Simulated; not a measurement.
Neutral berkelium inside a hard spherical wall (all orbitals vanish at R), configuration held at [Rn] 5f9 7s2 and not refilled when levels cross. Method: scalar-relativistic Kohn-Sham, LDA (Slater exchange, Perdew-Wang correlation), spin-polarised, spherical densities, finite nucleus; open shells are filled with parallel spins first (spin-orbit coupling, left out, can overturn this in heavy ions); Fermi nuclear charge, rms radius 5.82 fm (estimated from 0.836 A^(1/3) + 0.57 fm); computed with a radial shooting solver on a logarithmic mesh with Libxc functionals. Eigenvalues in eV for spin up, with the zero of energy where the potential of the charges vanishes at infinity; a dash marks a level that is unbound or too diffuse for the functional's potential to be trusted. A positive occupied level is held by the wall or, in an anion where self-interaction has pushed it up, behind a barrier. The pressure on the wall is -dE/dV.

R (bohr)  E (hartree)  kinetic (hartree)    e(6s)    e(6p)   e(5f)   e(7s)  e(6d, empty)  e(7p, empty)  pressure (GPa)
free      -32032.7225          38508.900  -55.554  -24.703  -4.793  -4.245        -1.288        -0.990               0
20        -32032.7225          38508.900  -55.554  -24.703  -4.793  -4.245        -1.288        -0.989        < 0.0001
15        -32032.7225          38508.901  -55.553  -24.701  -4.792  -4.244        -1.286        -0.970        0.000101
12        -32032.7223          38508.903  -55.533  -24.682  -4.773  -4.228        -1.261        -0.876         0.00380
10        -32032.7208          38508.919  -55.439  -24.589  -4.680  -4.149        -1.158        -0.608          0.0423
7         -32032.6872          38509.142  -54.525  -23.698  -3.777  -3.189        -0.177         1.519            1.66
6         -32032.6271          38509.454  -53.597  -22.815  -2.855  -1.924         0.894         3.934            6.25
5         -32032.4518          38510.269  -51.836  -21.182  -1.072   1.119         3.104         9.282            27.6
3         -32028.8671          38525.732  -36.494   -5.835  15.933  41.489        26.106        66.968            1680
1.5       -31935.1124          38849.129   140.72   218.16  165.14  555.87        316.16        657.75          292000

Run times: 10 timed runs behind this took 0.23 to 0.32 s of wall time each (median 0.28 s), on one thread (processor not recorded).
